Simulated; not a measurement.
The rhenium ion Re14+, configuration [Ar] 3d10 4s2 4p5 4d10 4f14 5s2 (not the ground configuration).

All-electron calculation, non-relativistic Kohn-Sham, PBE, spin-polarised, spherical densities, point nucleus; open shells are filled with parallel spins first (spin-orbit coupling, left out, can overturn this in heavy ions); relativity is left out, which matters for an element this heavy. Program: a radial shooting solver on a logarithmic mesh with Libxc functionals.

Energy parts (eV):
total: -427493.96
kinetic: 427397.86
electron-nucleus: -1000731.65
Hartree: 154090.77
exchange-correlation: -8250.94

Orbitals (lengths in bohr, moments of r in powers of bohr; <r^-3> diverges for s and p1/2):
orbital  occ.  eigenvalue (eV)  <r^-3>      <r>
1s up       1        -65861.48       -  0.02020
1s down     1        -65860.84       -  0.02019
2s up       1        -11099.93       -  0.08525
2s down     1        -11099.59       -  0.08525
2p up       3        -10659.71   14810  0.07209
2p down     3        -10659.13   14810  0.07209
3s up       1        -2762.274       -   0.2162
3s down     1        -2761.811       -   0.2162
3p up       3        -2557.291    3183   0.2063
3p down     3        -2556.726    3182   0.2063
3d up       5        -2175.144   562.8   0.1807
3d down     5        -2174.592   562.8   0.1807
4s up       1        -778.2423       -   0.4782
4s down     1        -776.7025       -   0.4784
4p up       3        -691.5813   739.5   0.4837
4p down     2        -690.0619   738.8   0.4839
4d up       5        -533.1023   114.7   0.4948
4d down     5        -531.7017   114.6   0.4952
4f up       7        -323.1413   24.04   0.5243
4f down     7        -321.9825   24.01   0.5251
5s up       1        -309.0903       -    1.001
5s down     1        -308.8100       -    1.002

The highest occupied level is 5s down at -308.81 eV. Spin moment in Bohr magnetons: 1.

Cost: the run behind this needed 0.16 s of wall time on one thread (processor not recorded).
